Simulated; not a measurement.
Zr(C5H4Me)H3 (C6H10Zr). The state is a singlet with charge 0. Geometry PBE-D4/def2-SVP.

```tsv
atom	x (Å)	y (Å)	z (Å)
Zr1	1.2544	-0.6613	-0.8887
C2	-0.3685	0.2853	0.7464
C3	0.0183	0.3983	2.1913
C4	-0.1656	1.2776	-0.2647
C5	-0.6683	0.7647	-1.4992
C6	-1.1886	-0.5385	-1.2593
C7	-1.0017	-0.8370	0.1252
H8	0.2375	-0.5944	2.6306
H9	-0.8110	0.8489	2.7778
H10	0.9071	1.0459	2.3253
H11	0.2935	2.2608	-0.1107
H12	-0.6297	1.2700	-2.4726
H13	-1.6278	-1.2029	-2.0130
H14	-1.2903	-1.7648	0.6330
H15	1.3999	-2.1050	0.2985
H16	2.4562	0.7317	-0.5299
H17	1.1848	-1.1790	-2.6900
```

In the def2 sets Zr takes a core potential, while STO-3G treats all electrons; there is no spin–orbit coupling. LC-ωPBE has ω = 0.4 bohr⁻¹.

Question: Estimate the orbital energies around the gap (eV) with HF/STO-3G, PBE-D4/def2-TZVP, B97M-V/def2-TZVP, PBE0-D4/def2-TZVPD, LC-ωPBE/def2-TZVPD.

Answer: 
```tsv
orbital	HF/STO-3G	PBE-D4/def2-TZVP	B97M-V/def2-TZVP	PBE0-D4/def2-TZVPD	LC-ωPBE/def2-TZVPD
HOMO−9	-14.21	-9.94	-10.49	-11.52	-14.41
HOMO−8	-13.88	-9.79	-10.32	-11.35	-14.21
HOMO−7	-13.27	-9.53	-10.01	-11.01	-14.07
HOMO−6	-13.11	-9.41	-9.91	-10.91	-13.74
HOMO−5	-12.64	-8.86	-9.34	-10.33	-13.13
HOMO−4	-9.10	-6.77	-7.20	-8.01	-10.87
HOMO−3	-8.76	-6.69	-6.93	-7.74	-10.51
HOMO−2	-8.68	-6.46	-6.76	-7.57	-10.43
HOMO−1	-8.06	-6.31	-6.72	-7.54	-10.23
HOMO	-7.83	-6.26	-6.65	-7.45	-9.97
LUMO	5.80	-2.44	-2.39	-1.57	0.52
LUMO+1	5.84	-2.42	-2.36	-1.54	0.57
LUMO+2	6.07	-2.22	-2.10	-1.35	0.66
LUMO+3	8.73	-0.36	-0.25	0.31	1.82
LUMO+4	8.85	-0.31	-0.18	0.44	1.95
LUMO+5	10.02	0.06	0.16	0.49	2.02
```

Run times: 5 timed runs behind this (inputs of 17 atoms) took 0.86 to 3.6 s of wall time each (median 2.5 s), on 2 threads of AMD EPYC 7R13, plus one NVIDIA H100 GPU for 4 of the runs. Among them: PBE0-D4/def2-TZVPD single point, 2.2 s on one NVIDIA H100 GPU, with 2 threads; B97M-V/def2-TZVP single point, 3.6 s on one NVIDIA H100 GPU, with 2 threads. The times give a sense of scale, and aren't a controlled comparison. The hosts and some GPUs were shared with other jobs. The program was a development build.
